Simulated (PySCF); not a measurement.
Dipole polarisabilities along the noble gases

Calculated with PySCF 2.14 for the ground configurations, without spin-orbit coupling: coupled response for Hartree-Fock and DFT, finite fields for MP2 and CCSD(T), with Ne 1s2; Ar [Ne]; Kr 3s2 3p6 3d10; Xe [Kr] 4d10; Rn [Xe] 4f14 5d10 frozen. Mean α in bohr³, C₆ of like pairs in atomic units.

```csv
species,α UHF,α PBE,α PBE0,α MP2,α CCSD(T),α recommended (Schwerdtfeger and Nagle),C₆ UHF,C₆ PBE,C₆ PBE0
"Ne [Ne] (aug-cc-pCVTZ-DK, spin-free X2C)",2.199,2.637,2.486,2.441,2.425,2.661,5.201,6.466,6.032
"Ar [Ar] (aug-cc-pwCVTZ, non-relativistic)",10.50,11.38,11.01,10.86,10.88,11.083 ± 0.007,61.10,67.40,64.72
"Kr [Kr] (aug-cc-pwCVTZ-PP with ECP10MDF, ECP)",16.28,17.90,17.20,16.79,16.86,16.78 ± 0.02,126.0,141.3,134.7
"Xe [Xe] (aug-cc-pwCVTZ-DK3, spin-free X2C)",26.61,28.53,27.57,27.32,27.44,27.32 ± 0.2,283.6,307.5,295.2
"Rn [Rn] (aug-cc-pwCVTZ-DK3, spin-free X2C)",32.59,35.29,34.00,33.60,33.75,35 ± 2,399.4,438.8,419.7
```

Hartree-Fock lacks correlation. MP2 and CCSD(T) carry the error of the frozen core. All values carry a basis error.
